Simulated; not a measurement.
Species: SiH$_{4}$S, charge 0, singlet; a saddle point between H$_{2}$S + SiH$_{2}$ and HSiSH + H$_{2}$, not a stable molecule.
wB97X-D3(BJ)/def2-SVP geometry:
```xyz
6

S      0.9045    -0.3011     0.6246
H     -0.6450     0.1463     0.9719
H      0.6561    -1.6262     0.6116
Si    -0.8849     0.2972    -0.8280
H     -1.6416     0.3940     0.6441
H     -0.4522     1.7427    -0.6292
```
Charge 0, spin multiplicity 1.

Hartree-Fock and CCSD correlation energies in hartree. Radicals and triplets start from unrestricted determinants; spin-orbit coupling is neglected. Cores are frozen in correlated methods. No relativity.

```json
[
 {"basis": "cc-pV(T+d)Z", "X": "3", "E(HF)": "-688.71948", "E(corr, CCSD)": "-0.37477"},
 {"basis": "cc-pV(Q+d)Z", "X": "4", "E(HF)": "-688.72606", "E(corr, CCSD)": "-0.39544"},
 {"basis": "cc-pV(5+d)Z", "X": "5", "E(HF)": "-688.72737", "E(corr, CCSD)": "withheld"}
]
```

Q: Fit E(corr) = E∞ + A/X³ to X = 3 and 4, predict X = 5, and compare with the run.

A: A = (-0.37477 - (-0.39544))/(1/27 - 1/64) = 0.9653; E∞ = -0.39544 - A/64 = -0.41052; at X = 5, E∞ + A/125 = -0.40280. The run gave -0.40214, 0.66 mEh above the prediction. The same form on X = 4 and 5 gives E∞ = -0.40917, 1.35 mEh above the first estimate.
